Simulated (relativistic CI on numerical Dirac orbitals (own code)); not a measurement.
## Slater and spin-orbit integrals, Fl⁶⁶⁺

Method of calculation: Dirac-Coulomb-Breit CI, orbitals from a KLI potential per configuration, model QED, unscaled Slater integrals (own radial code, finite nucleus).

Slater integrals F^k, G^k are unscaled and averaged over j, outside the closed core [Ar] 3d10; ζ comes from projecting the Hamiltonian with its Breit term on Σ l·s of the shell.

- 4s2 4p6 4d10 4f2: F^2(4f,4f) = 495460, F^4(4f,4f) = 326280, F^6(4f,4f) = 239740, ζ(4f) = 116130 cm⁻¹; <r>(4f) = 0.2167, <r^2>(4f) = 0.05305 (bohr units).
- 4s2 4p6 4d9 4f3: ζ(4d) = 514940, F^2(4f,4f) = 494880, F^4(4f,4f) = 325870, F^6(4f,4f) = 239430, F^2(4d,4f) = 424190, F^4(4d,4f) = 274340, G^1(4d,4f) = 409000, G^3(4d,4f) = 289190, G^5(4d,4f) = 214670, ζ(4f) = 115540 cm⁻¹; <r>(4d) = 0.2366, <r^2>(4d) = 0.06427, <r>(4f) = 0.2169, <r^2>(4f) = 0.05316 (bohr units).
- 4s2 4p6 4d10 4f 5s: ζ(4f) = 117390, G^3(4f,5s) = 68666 cm⁻¹; <r>(4f) = 0.2159, <r^2>(4f) = 0.05263, <r>(5s) = 0.3719, <r^2>(5s) = 0.1551 (bohr units).

Averages of the first 10 configurations, taken without configuration mixing, which lowers the lowest level and can move excited configurations by several eV; other configurations of the list can lie among them:

```json
{"Configuration": "4s2 4p6 4d10 4f2", "Parity": "even", "States": "91", "Average energy above the lowest level (eV)": "63.5"}
{"Configuration": "4s2 4p6 4d9 4f3", "Parity": "odd", "States": "3640", "Average energy above the lowest level (eV)": "577.3"}
{"Configuration": "4s2 4p6 4d10 4f 5s", "Parity": "odd", "States": "28", "Average energy above the lowest level (eV)": "849.7"}
{"Configuration": "4s2 4p5 4d10 4f3", "Parity": "even", "States": "2184", "Average energy above the lowest level (eV)": "1367.1"}
{"Configuration": "4s2 4p6 4d10 5s2", "Parity": "even", "States": "1", "Average energy above the lowest level (eV)": "1656.6"}
{"Configuration": "4s2 4p6 4d10 4f 5p", "Parity": "even", "States": "84", "Average energy above the lowest level (eV)": "1232.4"}
{"Configuration": "4s2 4p6 4d9 4f2 5s", "Parity": "even", "States": "1820", "Average energy above the lowest level (eV)": "1357.7"}
{"Configuration": "4s 4p6 4d10 4f3", "Parity": "odd", "States": "728", "Average energy above the lowest level (eV)": "2250.2"}
{"Configuration": "4s2 4p6 4d10 5s 5p", "Parity": "odd", "States": "12", "Average energy above the lowest level (eV)": "2034.3"}
{"Configuration": "4s2 4p6 4d10 4f 5d", "Parity": "odd", "States": "140", "Average energy above the lowest level (eV)": "1580.2"}
```

The run behind this needed 1.7 s (wall time) on one thread (processor not recorded).
